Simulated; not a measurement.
All-electron atom: Tm4+ in [Xe] 4f11. All-electron calculation, scalar-relativistic Kohn-Sham, PBE, spin-polarised, spherical densities, point nucleus; open shells are filled with parallel spins first (spin-orbit coupling, left out, can overturn this in heavy ions). Program: a radial shooting solver on a logarithmic mesh with Libxc functionals.

Unscreened Slater integrals over Kohn-Sham orbitals (cm^-1). They are taken over the spin-up orbitals.

F0(4f,4f): 287190
F2(4f,4f): 136980
F4(4f,4f): 86028
F6(4f,4f): 61914
F0(4f,5p): 175800
F2(4f,5p): 58931
G2(4f,5p): 28436
G4(4f,5p): 22458
F0(4f,5s): 196480
G3(4f,5s): 34097
F0(5p,5p): 145540
F2(5p,5p): 78854
F0(5p,5s): 155040
G1(5p,5s): 104050
F0(5s,5s): 167340

Derived for the open shells (J is the average intra-shell exchange parameter used in DFT+U). 4f: F4/F2 = 0.628, F6/F2 = 0.452, J = (286 F2 + 195 F4 + 250 F6)/6435 = 11100 cm^-1.

Cost: the calculation behind this took 0.36 s (wall time) on one thread (processor not recorded).
